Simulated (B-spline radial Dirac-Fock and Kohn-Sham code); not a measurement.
# X-ray scattering factor of Md⁶²⁺

System: the Md⁶²⁺ ion, [Kr] 4d3.

Input of the calculation (task.json; shells as n, l, electrons):

```json
{"items": [{
  "Z": 101,
  "q": 62,
  "cfg": [[1, 0, 2], [2, 0, 2], [2, 1, 6], [3, 0, 2], [3, 1, 6], [3, 2, 10], [4, 0, 2], [4, 1, 6], [4, 2, 3]],
  "A": 258,
  "rrms": 5.8921,
  "do": ["scatter"],
  "s": [0.0, 0.08, 0.1, 0.13, 0.16, 0.19, 0.24, 0.3, 0.37, 0.46, 0.57, 0.71, 0.88, 1.09, 1.35, 1.67, 2.07, 2.57, 3.19, 3.96, 4.91, 6.09, 7.55],
  "pz": [0, 0.1, 0.2, 0.3, 0.4, 0.5, 0.6, 0.8, 1.0, 1.2, 1.4, 1.6, 1.8, 2.0, 2.5, 3.0, 4.0, 5.0, 7.0, 10.0, 15.0, 20.0, 30.0, 40.0, 60.0, 100.0],
  "hv_scatter": [2000, 5000, 8047.8, 10000, 100000, 200000, 500000, 1000000]
}]}
```

Launch: `python xray_run.py task.json out`

Method: Dirac-Fock densities. Computed with an atomic code on a B-spline grid. f₀ is the Fourier transform of the spherical electron density, S the Waller-Hartree incoherent function, and s = sin θ/λ.

| s (Å⁻¹) | f₀ | S |
| --- | --- | --- |
| 0 | 39.000 | 0.000 |
| 0.08 | 38.942 | 0.054 |
| 0.1 | 38.909 | 0.084 |
| 0.13 | 38.847 | 0.141 |
| 0.16 | 38.769 | 0.213 |
| 0.19 | 38.675 | 0.299 |
| 0.24 | 38.483 | 0.473 |
| 0.3 | 38.198 | 0.732 |
| 0.37 | 37.791 | 1.096 |
| 0.46 | 37.158 | 1.654 |
| 0.57 | 36.234 | 2.450 |
| 0.71 | 34.853 | 3.600 |
| 0.88 | 32.946 | 5.123 |
| 1.09 | 30.387 | 7.066 |
| 1.35 | 27.164 | 9.413 |
| 1.67 | 23.483 | 12.084 |
| 2.07 | 19.696 | 15.038 |
| 2.57 | 16.257 | 18.125 |
| 3.19 | 13.286 | 21.110 |
| 3.96 | 10.458 | 23.991 |
| 4.91 | 7.794 | 26.861 |
| 6.09 | 5.850 | 29.639 |
| 7.55 | 4.770 | 32.083 |

f₀ starts at the number of electrons, 39, and has fallen to half at s ≈ 2.10 Å⁻¹. The sum of ⟨r²⟩ over the electrons is 1.232 bohr².
